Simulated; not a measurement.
The numbers below are computed, except where a source is named.
Cn I, configuration [Rn] 5f14 6d10 7s2 (a chosen configuration; the ground configuration is not known). Level of theory: scalar-relativistic Kohn-Sham, Wu-Cohen GGA, spin-polarised, spherical densities, finite nucleus; Fermi nuclear charge, rms radius 6.07 fm (estimated from 0.836 A^(1/3) + 0.57 fm) (a radial shooting solver on a logarithmic mesh with Libxc functionals).

Normalised radial functions P(r) = r R(r), r in bohr:

```
   r/bohr * 5f (the largest magnitude, 1.31, reaches the edge; | marks zero)
0.0005208                             *
0.0006111                             *
0.0007114                             *
0.0008349                             *
0.0009719                             *
 0.001131                             *
 0.001328                             *
 0.001546                             *
 0.001814                             *
 0.002112                             *
 0.002478                             *
 0.002885                             *
 0.003359                             *
 0.003941                             *
 0.004588                             *
 0.005385                             *
 0.006268                             *
 0.007298                             *
 0.008564                             *
  0.00997                             *
   0.0117                             *
  0.01362                             *
  0.01586                             *
  0.01861                             *
  0.02166                             *
  0.02542                             *
  0.02959                             *
  0.03473                             |*
  0.04043                             |*
  0.04707                             | *
  0.05523                             |  *
   0.0643                             |   *
  0.07546                             |     *
  0.08784                             |       *
   0.1023                             |         *
     0.12                             |            *
   0.1397                             |              *
   0.1639                             |               *
   0.1909                             |              *
    0.224                             |           *
   0.2607                             |      *
   0.3035                             *
   0.3562                    *        |
   0.4147            *                |
   0.4866     *                       |
   0.5665  *                          |
   0.6595  *                          |
    0.774     *                       |
    0.901         *                   |
    1.057               *             |
    1.231                   *         |
    1.433                       *     |
    1.682                          *  |
    1.958                           * |
    2.297                            *|
    2.675                             *
    3.139                             *
    3.654                             *
    4.254                             *
    4.992                             *
    5.811                             *
    6.819                             *
    7.939                             *
```

5f: eigenvalue -72.538 eV, 1 radial node at r = 0.301 bohr, <r> = 0.709 bohr, 90 % of the charge inside 1.07 bohr.

Cost: the calculation behind this took 0.36 s (wall time) on one thread (processor not recorded).
